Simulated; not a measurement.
`F[SiH2][CH2][AlH2]` → `F[SiH2][AlH2]` + `[CH2]` (triplet) at 400 K and 1 bar (formal loss of a carbene).

Gas-phase electronic energies from the program, PBE0-D4/def2-TZVP geometries. CCSD(T)/CBS adds triple-zeta CCSD(T) − MP2 to the extrapolated MP2 energy (def2 sets, frozen cores). This one scheme is used for every species. Triplets are unrestricted, without spin–orbit coupling. One conformer a species, not always the lowest.

```tsv
species	CCSD(T)/CBS energy (Eh)	H − E (kJ/mol)	S (J/(mol·K))
`F[SiH2][CH2][AlH2]`	-672.60811	189.7	384.8
`F[SiH2][AlH2]`	-633.31837	112.8	342.1
`[CH2]` (triplet)	-39.09499	59.0	205.7
```

H − E and S are ideal-gas, rigid-rotor, harmonic terms from PBE0-D4/def2-TZVP, for one conformer and one mirror image of each species, with the whole ground term of open shells counted as degenerate. 1 Eh = 2625.50 kJ/mol, R = 8.31446 J/(mol·K).

Q: By hand: ΔE, ΔH, ΔS and ΔG.

A: ΔE = (-633.31837) + (-39.09499) − (-672.60811) = 0.19475 Eh = 511.3 kJ/mol. Δ(H − E) = 112.8 + 59.0 − 189.7 = -17.9, so ΔH = 493.4 kJ/mol. ΔS = 342.1 + 205.7 − 384.8 = 163.0 J/(mol·K). ΔG = 493.4 − 400 × (163.0)/1000 = 428.2 kJ/mol.

Q: By hand: the equilibrium constant, and the temperature at which ΔG would vanish if ΔH and ΔS stayed fixed.

A: log₁₀ K = −ΔG/(RT ln 10) = -55.9. ΔG = 0 at ΔH/ΔS = 3027 K, far beyond where these terms or the molecules hold.

The number of gas molecules changes by +1, which sets the sign of ΔS. A doubt of 5 kJ/mol in ΔE shifts log₁₀ K by 0.7 here. Other conformers and mirror images would add mixing entropy, several J/(mol·K) or more a flexible species. Modes under 60 cm⁻¹, often nearly free rotors, make the harmonic entropy too high. A triplet takes part, so the spin changes. These are equilibria of isolated gas molecules and say nothing of rates. Largest T1 diagnostic: 0.012 (customary marks: 0.02 for closed shells, 0.045 for open ones).

Wall-clock times of runs on species here (3 to 10 atoms): PBE0-D4/def2-TZVP relaxation (3 runs), 2.4 to 46 s each; PBE0-D4/def2-TZVP vibrational analysis (3 runs), 1.9 s to 2.9 min each. They ran on 2 threads of AMD EPYC 7R13 or Arm Neoverse V1. The hosts were shared, so the times are rough. The program was a development build.
